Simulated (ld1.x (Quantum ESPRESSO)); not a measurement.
Cutoff test, C, TM

carbon (C), norm-conserving Troullier–Martins (Kleinman–Bylander form), made with ld1.x (Quantum ESPRESSO) 7.5 (LDA (PZ), non-relativistic). Core [He], reference 2s1.75 2p2.25. Waves: 2p (bound): rc 2.05 bohr; 2s (bound): rc 1.10 bohr. Local part: the s channel. Core correction: a·sin(br)/r model core inside 0.50 bohr.

The pseudo-atom Hamiltonian at the reference potential is diagonalised in spherical Bessel functions j_l(qr) that vanish at 20 bohr, with q² up to the cutoff. All-electron valence levels (Ry): 2p -0.4064, 2s -1.0104.

How do the lowest levels (Ry) of each channel move with the cutoff, and are there ghosts?

| cutoff (Ry) | p #1 | p #2 | s #1 | s #2 | d #1 | f #1 | f #2 | Σ f·Δε (mRy) |
| --- | --- | --- | --- | --- | --- | --- | --- | --- |
| 8 | -0.1989 | 0.0416 | -0.9084 | -0.0067 | 0.0738 | 0.1177 | 0.2542 | 645.2 |
| 12 | -0.2858 | 0.0379 | -0.9308 | -0.0076 | 0.0738 | 0.1177 | 0.2542 | 410.5 |
| 18 | -0.3688 | 0.0352 | -0.9694 | -0.0094 | 0.0738 | 0.1177 | 0.2542 | 156.2 |
| 21 | -0.3873 | 0.0347 | -0.9820 | -0.0099 | 0.0738 | 0.1177 | 0.2542 | 92.5 |
| 30 | -0.4055 | 0.0342 | -1.0016 | -0.0109 | 0.0738 | 0.1177 | 0.2542 | 17.4 |
| 40 | -0.4062 | 0.0342 | -1.0082 | -0.0112 | 0.0738 | 0.1177 | 0.2542 | 4.3 |
| 50 | -0.4063 | 0.0342 | -1.0086 | -0.0112 | 0.0738 | 0.1177 | 0.2542 | 3.4 |
| 60 | -0.4063 | 0.0342 | -1.0087 | -0.0112 | 0.0738 | 0.1177 | 0.2542 | 3.0 |
| 70 | -0.4064 | 0.0342 | -1.0091 | -0.0112 | 0.0738 | 0.1177 | 0.2542 | 2.2 |
| 90 | -0.4064 | 0.0342 | -1.0100 | -0.0113 | 0.0738 | 0.1177 | 0.2542 | 0.7 |
| 110 | -0.4064 | 0.0342 | -1.0103 | -0.0113 | 0.0738 | 0.1177 | 0.2542 | 0.2 |
| 400 | -0.4064 | 0.0342 | -1.0104 | -0.0113 | 0.0738 | 0.1177 | 0.2542 | 0.0 |

Result: no extra level below or beside the all-electron valence levels (p, s, d, f tested); 10 mRy is reached at 35 Ry and 1 mRy at 90 Ry.

Its largest configuration-test error is +311 meV.

Run time: the calculation behind this took 4.5 s of wall time on one thread (processor not recorded).
